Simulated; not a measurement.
WN(NMe2)3 (C₆H₁₈N₄W). The state is a singlet with charge 0. Geometry PBE-D4/def2-SVP, basis def2-TZVP.

```json
{"run": "A", "HOMO (eV)": "-8.16", "LUMO (eV)": "1.83"}
{"run": "B", "HOMO (eV)": "-4.70", "LUMO (eV)": "-0.93"}
{"run": "C", "HOMO (eV)": "-4.92", "LUMO (eV)": "-1.23"}
{"run": "D", "HOMO (eV)": "-5.01", "LUMO (eV)": "-0.91"}
{"run": "E", "HOMO (eV)": "-4.80", "LUMO (eV)": "-1.04"}
{"run": "F", "HOMO (eV)": "-5.96", "LUMO (eV)": "-0.23"}
```

In the def2 sets W takes a core potential; there is no spin–orbit coupling. Single mean-field runs in def2-TZVP are fitted with def2-universal-jkfit.

Question: The runs used BLYP, LDA (SPW92), PBE, PBE0, r2SCAN, ωB97X-V. Estimate which is which.

Answer: A ωB97X-V (range-separated); B BLYP (0 % exact exchange); C LDA (SPW92) (0 % exact exchange); D r2SCAN (0 % exact exchange); E PBE (0 % exact exchange); F PBE0 (25 % exact exchange). Exact exchange lowers occupied and raises empty levels; among semilocal functionals meta-GGAs tend to open the gap a little, and such runs are hard to tell apart. The gap grows from 3.69 eV (LDA (SPW92)) to 9.99 eV (ωB97X-V). The restricted singlet is unstable towards broken spin symmetry in Hartree–Fock (as tested in another run); at ωB97X-V/def2-TZVP, BLYP-D4/def2-TZVP, LDA (SPW92)/def2-TZVP, r2SCAN-D4/def2-TZVP and others this wasn't settled.

Cost: 6 timed runs behind this (inputs of 29 atoms) took 2.3 to 6 s of wall time each (median 2.8 s), on one NVIDIA H100 GPU, with 2 threads of AMD EPYC 7R13. Of these: PBE-D4/def2-TZVP single point, 2.3 s; wB97X-V/def2-TZVP single point, 6 s. This isn't a like-for-like benchmark. The hosts and some GPUs were shared, so the times are rough. The program was a development build.
